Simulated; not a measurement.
Someone meant to run PBE0/STO-3G on Br₃In (SMILES [Br][In]([Br])[Br]), singlet, at a GFN2-xTB geometry (such geometries of metal compounds can be far from the true shape) (all electrons, no relativity).

The input:
Input:
```yaml
crystal:
  periodic: [false, false, false]
  atoms:
    - {symbol: In, position_ang: [-0.00000000, -0.00000000, -0.00000000]}
    - {symbol: Br, position_ang: [-1.98881671, -1.48844692, -0.19430253]}
    - {symbol: Br, position_ang: [0.00646487, 2.22371074, -1.12413895]}
    - {symbol: Br, position_ang: [1.98235183, -0.73526381, 1.31844148]}
basis:
  gaussian:
    orbital: STO-3G
hamiltonian:
  xc: pbe0
```

It wrote (shortened):

```
Error: YAML parse error: error: line 10 column 5: unknown field `orbital`, expected one of orbitals, fitting, final_grid, nuclear_model, ghost_atoms, point_charges, symmetry_tolerance_ang, pivot_positions_ang, initial_orbitals, maximum_overlap, occupation
  --> <input>:10:5
   |
 8 | basis:
 9 |   gaussian:
10 |     orbital: STO-3G
   |     ^ unknown field `orbital`, expected one of orbitals, fitting, final_grid, nuclear_model, ghost_atoms, point_charges, symmetry_tolerance_ang, pivot_positions_ang, initial_orbitals, maximum_overlap, occupation
11 | hamiltonian:
12 |   xc: pbe0
   |
```

Problem. Why isn't this the intended calculation, and what should change?

Solution. A key is misspelt. The program stops before any SCF cycle: `Error: YAML parse error: error: line 10 column 5: unknown field 'orbital', expected one of orbitals, fitting, final_grid, nuclear_model, ghost_atoms, point_charges, symmetry_tolerance_ang, pivot_positions_ang, initial_orbitals, maximum_overlap, occupation`. Mend: orbitals.
Input:
```diff
   gaussian:
-    orbital: STO-3G
+    orbitals: STO-3G
 hamiltonian:
```
The mended run converges to -13322.15886 Eh.
